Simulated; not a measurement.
`O=C=[N][SnH2][F]` + H₂ → `O=C=[N][SnH3]` + H–F  (hydrogenolysis of the Sn–F bond)

Isolated molecules relaxed with PBE0-D4/def2-TZVP; ΔE leaves out vibrations. CCSD(T)/CBS is the MP2 limit (def2-TZVPP, def2-QZVPP) plus CCSD(T) − MP2 in def2-TZVPP, frozen cores. This one scheme is used for every species. Functionals use def2-TZVPP. HSE06 is defined as in plane-wave codes. def2 core potentials past Kr. For Sn outer-core shells are correlated without core-valence functions, which leaves a few kJ/mol of doubt a bond. One conformer a species, not always the lowest.

`O=C=[N][SnH2][F]`:

```xyz
7

O     2.033   -0.375   -2.194
C     1.142    0.002   -1.545
N     0.210    0.448   -0.930
Sn   -0.777    0.088    0.775
F     0.567   -0.527    1.992
H    -1.334    1.573    1.358
H    -1.841   -1.210    0.544
```

H₂:

Z-matrix (Å, degrees):
```
H
H 1 0.746
```

`O=C=[N][SnH3]`:

```xyz
7

O     0.473   -2.813   -1.060
C     0.080   -1.863   -0.504
N    -0.372   -0.929    0.098
Sn   -0.088    1.060    0.322
H    -1.647    1.728    0.258
H     0.644    1.245    1.844
H     0.909    1.572   -0.958
```

H–F:

```xyz
2

F    -0.148   -0.234    0.367
H     0.148    0.234   -0.367
```

CCSD(T)/CBS gives +9.3 kcal/mol.

Question: Another level gave +11.2 kcal/mol. Which?
A. CAM-B3LYP-D4/def2-TZVPP
B. r2SCAN/def2-TZVPP
C. HSE06/def2-TZVPP
D. LC-ωPBE/def2-TZVPP

Answer: B. r2SCAN 11.2, CAM-B3LYP-D4 9.9, HSE06 7.3, LC-ωPBE 8.7 kcal/mol.

Largest T1 diagnostic among the species: 0.016.

From r2SCAN to r2SCAN0 (25 % exact exchange), in def2-TZVPP and without D4, ΔE moves by −2.5 kcal/mol. Leaving LDA and LC-ωPBE aside and taking each functional with its dispersion term where it has one, the values, not all of them listed here, spread over 5.1 kcal/mol, from PBE-QIDH to BLYP-D4. LDA lies −3.0 kcal/mol from PBE without D4. At CCSD(T), def2-SVP lies −1.3 kcal/mol from the extrapolated value and def2-TZVPP −2.0 kcal/mol.

CCSD(T)/CBS has its own doubt, a few kJ/mol and more with outer-core shells, so smaller differences from it don't rank the levels.

Wall-clock times of runs on species here (2 to 7 atoms): CCSD(T)/def2-QZVPP single point (2 runs), 0.15 to 0.75 s each on 2 threads; PBE0-D4/def2-TZVPP single point (4 runs), 0.05 to 1.4 s each on 2 to 4 threads; B3LYP-D4/def2-TZVPP single point (4 runs), 0.1 to 2 s each on 2 to 4 threads; LC-wPBE/def2-TZVPP single point, 1.3 s on 4 threads; PBE0-D4/def2-TZVP relaxation (4 runs), 0.15 to 58 s each on 2 to 4 threads; PBE0-D4/def2-TZVP vibrational analysis (4 runs), 0.15 to 58 s each on 2 to 4 threads. The processor was Arm Neoverse V2 (where recorded). Some hosts were shared with other jobs. The program was a development build.
